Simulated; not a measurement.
Reactions of `[SiH3][O][Cd][Br]`.

Program: an electronic-structure code. Geometries: PBE0-D4/def2-TZVP. ΔE: electronic, gas phase. CCSD(T)/CBS adds triple-zeta CCSD(T) − MP2 to the extrapolated MP2 energy (def2 sets, frozen cores). This one scheme is used for every species, atoms too. Double bonds are as drawn, so ΔE can hold a change between cis and trans. DFT in def2-TZVPP. Open shells (•) are unrestricted, without spin–orbit coupling. Spin–orbit coupling would lower the free atoms: a little for O, Si; clearly for Br. def2 core potentials past Kr. For Br, Cd, Ga outer-core shells are correlated without core-valence functions, so the limit isn't a true one: a few kJ/mol of doubt a bond, and 10 to 20 or more in all where bonds break to atoms. Scalar relativity is left out up to krypton. One conformer a species, not always the lowest.

```
                                                                               reaction  MP2/CBS(def2) (eV)  PBE0-D4 (eV)
                                 `[SiH3][O][Cd][Br]` + NH₃ → `[NH2][Cd][O][SiH3]` + HBr                1.56          1.58
           `[SiH3][O][Cd][Br]` + `O/C=C/[SiH3]` → `O/C=C/[SiH2][SiH3]` + `[OH][Cd][Br]`                1.21          0.96
                                  `[SiH3][O][Cd][Br]` + H–F → `[F][Cd][Br]` + `O[SiH3]`                0.02         -0.10
                                  `[SiH3][O][Cd][Br]` + HCl → `[SiH3][O][Cd][Cl]` + HBr                0.28          0.26
`[SiH3][O][Cd][Br]` + `F[CH2][AlH][SiH3]` → `F[CH2][Al]([SiH3])[SiH3]` + `[OH][Cd][Br]`                1.08          0.80
            `[SiH3][O][Cd][Br]` + `[OH][GaH][F]` → `[F][GaH][O][SiH3]` + `[OH][Cd][Br]`                0.02          0.02
                       `[SiH3][O][Cd][Br]` + `O[SiH3]` → `[SiH3][O][Cd][O][SiH3]` + HBr                1.26          1.28
                                `[SiH3][O][Cd][Br]` → Br• + Cd (atom) + 3 H• + O• + Si•               20.46         19.57
                   `[SiH3][O][Cd][Br]` + `N[SiH2]F` → `F[SiH2]N[SiH3]` + `[OH][Cd][Br]`                0.55          0.52
```

Q: Give the CCSD(T)/CBS values in the same order. (Estimate.)

A: the program gave: 1.58, 1.14, -0.04, 0.27, 0.99, 0.02, 1.25, 20.12, 0.55 eV.

Largest T1 diagnostic: 0.015, for Cd (atom).

Wall-clock times of runs on species here (2 to 13 atoms): PBE0-D4/def2-TZVPP single point (19 runs), 0.15 to 4.1 s each on 2 to 4 threads, plus one NVIDIA H100 GPU for one of the runs; PBE0-D4/def2-TZVP vibrational analysis (17 runs), 1.2 s to 2.8 min each on 2 to 4 threads, plus one NVIDIA H100 GPU for 3 of the runs. They ran on various AMD EPYC, Arm Neoverse and Intel Xeon processors (where recorded). Some hosts and some GPUs were shared, so the times are rough. The program was a development build.
